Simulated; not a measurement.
`C=C[SiH2]Cl` + `[OH][AlH2]` → `C=C[O][AlH2]` + `[SiH3]Cl` at 400 K and 1 bar (substitution at a C–Si bond).

Program: an electronic-structure code. Geometries: PBE0-D4/def2-TZVP. ΔE: electronic, gas phase. CCSD(T)/CBS is the MP2 limit (def2-TZVPP, def2-QZVPP) plus CCSD(T) − MP2 in def2-TZVPP, frozen cores. This one scheme is used for every species. One conformer a species, not always the lowest.

```
       species  CCSD(T)/CBS energy (Eh)  H − E (kJ/mol)  S (J/(mol·K))
 `C=C[SiH2]Cl`               -827.99751           188.1          348.1
  `[OH][AlH2]`               -319.03157            88.7          271.1
`C=C[O][AlH2]`               -396.30521           185.8          344.9
    `[SiH3]Cl`               -750.69636            85.8          267.3
```

H − E and S are ideal-gas, rigid-rotor, harmonic terms from PBE0-D4/def2-TZVP, for one conformer and one mirror image of each species. 1 Eh = 2625.50 kJ/mol, R = 8.31446 J/(mol·K).

By hand: ΔE, ΔH, ΔS and ΔG.

ΔE = (-396.30521) + (-750.69636) − (-827.99751) − (-319.03157) = 0.02751 Eh = 72.2 kJ/mol. Δ(H − E) = 185.8 + 85.8 − 188.1 − 88.7 = -5.2, so ΔH = 67.0 kJ/mol. ΔS = 344.9 + 267.3 − 348.1 − 271.1 = -7.0 J/(mol·K). ΔG = 67.0 − 400 × (-7.0)/1000 = 69.8 kJ/mol.

By hand: the equilibrium constant, and the temperature at which ΔG would vanish if ΔH and ΔS stayed fixed.

log₁₀ K = −ΔG/(RT ln 10) = -9.1. ΔH and −TΔS have one sign here, so there is no such temperature.

The number of gas molecules stays the same, so ΔS is small and ΔH decides. A doubt of 5 kJ/mol in ΔE shifts log₁₀ K by 0.7 here. Other conformers and mirror images would add mixing entropy, several J/(mol·K) or more a flexible species. These are equilibria of isolated gas molecules and say nothing of rates. Largest T1 diagnostic: 0.013 (customary marks: 0.02 for closed shells, 0.045 for open ones).

ΔS is within the doubt of such terms, so its sign, and with it that verdict, could turn.

Wall times of runs on species here (5 to 9 atoms): PBE0-D4/def2-TZVPP single point (4 runs), 0.7 to 4.2 s each; PBE0-D4/def2-TZVP relaxation (4 runs), 2.9 to 43 s each; MP2/def2-QZVPP single point (2 runs), 22 to 30 s each; CCSD(T)/def2-QZVPP single point (2 runs), 24 to 30 s each; CCSD(T)/def2-TZVPP single point (4 runs), 2.6 s to 1.7 min each; PBE0-D4/def2-TZVP vibrational analysis (4 runs), 13 s to 2.8 min each. They ran on 2 threads of Arm Neoverse V1 (where recorded). Some hosts were shared, and the program was a development build.
